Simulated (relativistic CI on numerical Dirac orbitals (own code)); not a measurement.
**Calculated levels, Cm43+**

Computed by Dirac-Coulomb-Breit CI, separate exchange-only KLI orbitals for each configuration, a model potential for QED, unscaled Slater integrals (own radial code, finite nucleus).

CI space (outside the closed core [Ar] 3d10): 4s2 4p6 4d10 4f7, 4s2 4p6 4d9 4f8, 4s2 4p6 4d10 4f6 5s, 4s2 4p5 4d10 4f8, 4s2 4p6 4d10 4f6 5p, 4s2 4p6 4d10 4f5 5s2, 4s 4p6 4d10 4f8, 4s2 4p6 4d10 4f6 6s, 4p6 4d10 4f9, 4p6 4d10 4f7 5s2. Levels of other configurations are missing.

```tsv
No.	Configuration	Term	J	E (cm⁻¹)	%	Next component (%)	Landé g	jj configuration (%)
41	4s2 4p6 4d10 4f7	6G°	9/2	320354	22	16 2G°	1.073	4f5/2^4 4f7/2^3 (87)
42	4s2 4p6 4d10 4f7	6F°	5/2	325127	32	15 4D°	1.090	4f5/2^4 4f7/2^3 (81)
43	4s2 4p6 4d10 4f7	6G°	11/2	326699	23	22 2I°	1.065	4f5/2^4 4f7/2^3 (87)
44	4s2 4p6 4d10 4f7	4G°	7/2	327848	35	18 4H°	0.982	4f5/2^4 4f7/2^3 (88)
45	4s2 4p6 4d10 4f7	4K°	15/2	329282	25	22 2K°	1.065	4f5/2^4 4f7/2^3 (97)
46	4s2 4p6 4d10 4f7	4I°	13/2	331474	18	15 2I°	1.078	4f5/2^4 4f7/2^3 (87)
47	4s2 4p6 4d10 4f7	4I°	15/2	331558	27	21 6H°	1.123	4f5/2^4 4f7/2^3 (94)
48	4s2 4p6 4d10 4f7	2H°	9/2	335091	32	25 4I°	0.979	4f5/2^4 4f7/2^3 (90)
49	4s2 4p6 4d10 4f7	2L°	17/2	335939	28	24 4L°	1.028	4f5/2^4 4f7/2^3 (87)
50	4s2 4p6 4d10 4f7	6F°	3/2	337848	34	21 4D°	0.762	4f5/2^4 4f7/2^3 (77)
51	4s2 4p6 4d10 4f7	2M°	19/2	338743	28	25 4L°	1.053	4f5/2^4 4f7/2^3 (95)
52	4s2 4p6 4d10 4f7	2I°	13/2	342007	38	29 4I°	1.054	4f5/2^4 4f7/2^3 (94)
53	4s2 4p6 4d10 4f7	4G°	7/2	343096	21	13 4D°	1.181	4f5/2^4 4f7/2^3 (53)
54	4s2 4p6 4d10 4f7	4H°	9/2	344217	28	17 4G°	1.067	4f5/2^4 4f7/2^3 (91)
55	4s2 4p6 4d10 4f7	4L°	17/2	344477	35	27 4K°	1.074	4f5/2^4 4f7/2^3 (95)
56	4s2 4p6 4d10 4f7	4H°	11/2	344966	28	18 4I°	1.073	4f5/2^4 4f7/2^3 (87)
57	4s2 4p6 4d10 4f7	4H°	13/2	347061	19	17 2K°	1.052	4f5/2^4 4f7/2^3 (85)
58	4s2 4p6 4d10 4f7	4D°	1/2	350574	68	23 2P°	0.371	4f5/2^4 4f7/2^3 (76)
59	4s2 4p6 4d10 4f7	2G°	7/2	351428	20	13 6H°	1.085	4f5/2^4 4f7/2^3 (57)
60	4s2 4p6 4d10 4f7	4D°	3/2	351686	43	22 4F°	1.066	4f5/2^4 4f7/2^3 (64)
61	4s2 4p6 4d10 4f7	4H°	7/2	356368	23	19 4F°	1.050	4f5/2^4 4f7/2^3 (81)
62	4s2 4p6 4d10 4f7	4G°	5/2	356708	42	37 2F°	0.754	4f5/2^4 4f7/2^3 (77)
63	4s2 4p6 4d10 4f7	2I°	11/2	365405	22	18 4K°	1.018	4f5/2^4 4f7/2^3 (82)
64	4s2 4p6 4d10 4f7	4D°	5/2	368536	41	22 4P°	1.272	4f5/2^4 4f7/2^3 (90)
65	4s2 4p6 4d10 4f7	2I°	13/2	371226	21	20 2K°	1.028	4f5/2^4 4f7/2^3 (85)
66	4s2 4p6 4d10 4f7	2G°	7/2	371658	27	23 4G°	0.992	4f5/2^4 4f7/2^3 (78)
67	4s2 4p6 4d10 4f7	4G°	9/2	372269	36	19 6D°	1.191	4f5/2^3 4f7/2^4 (61)
68	4s2 4p6 4d10 4f7	4K°	15/2	374137	30	27 4L°	1.053	4f5/2^4 4f7/2^3 (91)
69	4s2 4p6 4d10 4f7	4L°	17/2	377119	26	25 2L°	1.043	4f5/2^4 4f7/2^3 (69)
70	4s2 4p6 4d10 4f7	4L°	19/2	380716	44	22 2M°	1.066	4f5/2^4 4f7/2^3 (63)
71	4s2 4p6 4d10 4f7	2G°	9/2	386140	22	18 4F°	1.135	4f5/2^4 4f7/2^3 (59)
72	4s2 4p6 4d10 4f7	4G°	11/2	387471	31	17 6I°	1.157	4f5/2^3 4f7/2^4 (53)
73	4s2 4p6 4d10 4f7	6P°	5/2	397219	32	14 4G°	1.199	4f5/2^3 4f7/2^4 (78)
74	4s2 4p6 4d10 4f7	4I°	9/2	398260	32	21 2G°	0.960	4f5/2^4 4f7/2^3 (63)
75	4s2 4p6 4d10 4f7	2L°	17/2	398712	25	21 4K°	1.061	4f5/2^3 4f7/2^4 (64)
76	4s2 4p6 4d10 4f7	2I°	13/2	399550	29	27 6I°	1.110	4f5/2^3 4f7/2^4 (71)
77	4s2 4p6 4d10 4f7	2D°	3/2	400607	32	17 2P°	1.009	4f5/2^4 4f7/2^3 (63)
78	4s2 4p6 4d10 4f7	2F°	7/2	403104	25	14 4D°	1.097	4f5/2^3 4f7/2^4 (49)
79	4s2 4p6 4d10 4f7	4G°	11/2	405198	22	18 4H°	1.059	4f5/2^4 4f7/2^3 (58)
80	4s2 4p6 4d10 4f7	6I°	15/2	406448	25	20 2L°	1.063	4f5/2^3 4f7/2^4 (75)
81	4s2 4p6 4d10 4f7	2Q°	23/2	408550	53	46 4N°	1.033	4f5/2^3 4f7/2^4 (98)
82	4s2 4p6 4d10 4f7	4D°	1/2	410395	33	31 2P°	0.448	4f5/2^4 4f7/2^3 (44)
83	4s2 4p6 4d10 4f7	4F°	3/2	413817	25	21 6D°	1.016	4f5/2^3 4f7/2^4 (81)
84	4s2 4p6 4d10 4f7	4G°	11/2	414991	28	16 2I°	1.074	4f5/2^4 4f7/2^3 (74)
85	4s2 4p6 4d10 4f7	4G°	5/2	417627	27	23 2F°	0.930	4f5/2^4 4f7/2^3 (65)
86	4s2 4p6 4d10 4f7	4N°	21/2	419002	55	38 2N°	1.048	4f5/2^3 4f7/2^4 (93)
87	4s2 4p6 4d10 4f7	2G°	7/2	420612	32	20 4H°	0.963	4f5/2^4 4f7/2^3 (54)
88	4s2 4p6 4d10 4f7	2L°	15/2	421752	36	15 4I°	1.028	4f5/2^4 4f7/2^3 (49)
89	4s2 4p6 4d10 4f7	2Q°	25/2	422529	100		1.033	4f5/2^3 4f7/2^4 (100)
90	4s2 4p6 4d10 4f7	4D°	7/2	423144	41	13 2F°	1.197	4f5/2^4 4f7/2^3 (65)
91	4s2 4p6 4d10 4f7	4L°	19/2	424156	45	26 4N°	1.068	4f5/2^3 4f7/2^4 (69)
92	4s2 4p6 4d10 4f7	2I°	13/2	426826	28	25 4L°	1.053	4f5/2^3 4f7/2^4 (60)
93	4s2 4p6 4d10 4f7	2H°	9/2	428574	18	16 2G°	1.062	4f5/2^3 4f7/2^4 (62)
94	4s2 4p6 4d10 4f7	4L°	17/2	429231	61	17 2L°	1.047	4f5/2^3 4f7/2^4 (93)
95	4s2 4p6 4d10 4f7	4D°	1/2	430688	53	30 6F°	0.268	4f5/2^3 4f7/2^4 (82)
96	4s2 4p6 4d10 4f7	4I°	9/2	430768	28	24 4H°	0.985	4f5/2^3 4f7/2^4 (63)
97	4s2 4p6 4d10 4f7	4G°	5/2	435173	60	10 2F°	0.747	4f5/2^3 4f7/2^4 (52)
98	4s2 4p6 4d10 4f7	4K°	13/2	435802	28	23 4H°	1.078	4f5/2^3 4f7/2^4 (74)
99	4s2 4p6 4d10 4f7	6F°	11/2	438349	25	18 4H°	1.109	4f5/2^3 4f7/2^4 (78)
100	4s2 4p6 4d10 4f7	4H°	13/2	438941	18	15 4K°	1.086	4f5/2^3 4f7/2^4 (81)
101	4s2 4p6 4d10 4f7	4G°	5/2	441431	32	26 4D°	0.981	4f5/2^3 4f7/2^4 (65)
102	4s2 4p6 4d10 4f7	4D°	7/2	443956	27	15 6H°	1.136	4f5/2^3 4f7/2^4 (74)
103	4s2 4p6 4d10 4f7	4I°	11/2	445553	27	23 4H°	1.034	4f5/2^3 4f7/2^4 (88)
104	4s2 4p6 4d10 4f7	4H°	13/2	449477	21	18 2I°	1.060	4f5/2^3 4f7/2^4 (67)
105	4s2 4p6 4d10 4f7	2D°	3/2	449654	33	22 4D°	0.918	4f5/2^4 4f7/2^3 (67)
106	4s2 4p6 4d10 4f7	2I°	11/2	453051	31	23 4I°	1.005	4f5/2^3 4f7/2^4 (52)
107	4s2 4p6 4d10 4f7	2D°	5/2	455318	24	18 6G°	0.991	4f5/2^3 4f7/2^4 (59)
108	4s2 4p6 4d10 4f7	4I°	9/2	455963	36	14 4G°	1.006	4f5/2^3 4f7/2^4 (89)
109	4s2 4p6 4d10 4f7	4M°	15/2	456817	27	20 4I°	1.054	4f5/2^3 4f7/2^4 (88)
110	4s2 4p6 4d10 4f7	2O°	21/2	458571	52	48 4M°	1.040	4f5/2^3 4f7/2^4 (100)
```

Energies count from the lowest computed level; ° marks odd parity. Filled j subshells are mostly left out of the jj labels.

The mean weight of the leading LS term, summed over parents, in these 70 levels is 33 %, and that of the leading jj configuration (from the same eigenvectors) 75 %, so jj coupling describes them better and the LS labels are nominal.

At this charge energies of transitions that change n are usually good to better than 1 %, and those within a shell (Δn = 0) to a few per cent.

LS names give the leading component of a level, which can be under half, so a name can repeat, a term be missing and a line seem to break the LS rules.

The calculation behind this took 16 s (wall time) on one thread (processor not recorded).
